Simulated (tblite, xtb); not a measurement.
C$_{5}$H$_{15}$BN$_{3}$, charge -1, singlet, geometry from GFN2-xTB (a state made from the parent by changing its charge). Base run: xtb with GFN1-xTB.

Input for xtb:
```
$ xtb mol.xyz --gfn 1 --chrg -1 --json

# file mol.xyz
24

C      0.82234992    -1.85907293    -1.83249116
N     -0.21496222    -1.14750505    -1.18903450
B     -0.13302068    -0.22164444    -0.21059546
N     -1.36468441     0.51178339     0.19941677
C     -1.56335269     0.98483549     1.53170800
C     -2.58995172     0.23291338    -0.48128805
N      1.07970432     0.28556758     0.58545128
C      2.18278150    -0.58241049     0.84729881
C      1.49673169     1.63431705     0.36712916
H      1.03584478    -2.83906792    -1.34910707
H      0.52474368    -2.09989070    -2.87564024
H      1.80908313    -1.34171669    -1.91275670
H     -2.20838032     0.30787278     2.13306412
H     -2.05584836     1.97711490     1.54161557
H     -0.59950197     1.06571669     2.02799652
H     -3.16287702     1.15890243    -0.67827315
H     -3.25505786    -0.44315568     0.09234644
H     -2.33124032    -0.25296230    -1.41833047
H      2.98561914    -0.53444333     0.08091698
H      2.66063814    -0.32741726     1.81588458
H      1.82782067    -1.60938767     0.89936632
H      0.62523077     2.24518958     0.14187961
H      1.99984568     2.04879542     1.26374127
H      2.21742703     1.74025541    -0.47470176
```

Programs used: tblite, xtb; a row that names a program was run with it.

Variants of this job, named by their change:

```json
[
 {"change": "base", "ΔE vs base (mEh)": "0.000", "HOMO-LUMO gap (eV)": "4.56", "G_solv (kcal/mol)": "-", "SCF cycles": "9"},
 {"change": "file = coord", "ΔE vs base (mEh)": "0.000", "HOMO-LUMO gap (eV)": "4.56", "G_solv (kcal/mol)": "-", "SCF cycles": "9"},
 {"change": "alpb = water", "ΔE vs base (mEh)": "-81.167", "HOMO-LUMO gap (eV)": "4.90", "G_solv (kcal/mol)": "-52.03", "SCF cycles": "10"},
 {"change": "etemp = 10000", "ΔE vs base (mEh)": "(withheld)", "HOMO-LUMO gap (eV)": "(withheld)", "G_solv (kcal/mol)": "-", "SCF cycles": "11"},
 {"change": "etemp = 1000", "ΔE vs base (mEh)": "0.000", "HOMO-LUMO gap (eV)": "4.56", "G_solv (kcal/mol)": "-", "SCF cycles": "9"},
 {"change": "program = tblite; method = gfn1; option = (--etemp, 2000)", "ΔE vs base (mEh)": "0.000", "HOMO-LUMO gap (eV)": "-", "G_solv (kcal/mol)": "-", "SCF cycles": "-"},
 {"change": "gbsa = methanol", "ΔE vs base (mEh)": "(withheld)", "HOMO-LUMO gap (eV)": "(withheld)", "G_solv (kcal/mol)": "(withheld)", "SCF cycles": "10"},
 {"change": "program = tblite; method = gfn1; option = (--guess, eeq)", "ΔE vs base (mEh)": "0.000", "HOMO-LUMO gap (eV)": "-", "G_solv (kcal/mol)": "-", "SCF cycles": "-"},
 {"change": "program = tblite; method = gfn1; option = --spin-polarized", "ΔE vs base (mEh)": "0.000", "HOMO-LUMO gap (eV)": "-", "G_solv (kcal/mol)": "-", "SCF cycles": "-"}
]
```

Q: What belongs in the gaps?

A: 
- etemp = 10000, ΔE vs base (mEh): -25.574
- etemp = 10000, HOMO-LUMO gap (eV): 5.07
- gbsa = methanol, ΔE vs base (mEh): -92.770
- gbsa = methanol, HOMO-LUMO gap (eV): 4.95
- gbsa = methanol, G_solv (kcal/mol): -59.45

ALPB and GBSA are two models with their own fitted parameters for each solvent, which aren't always the measured dielectric constant.
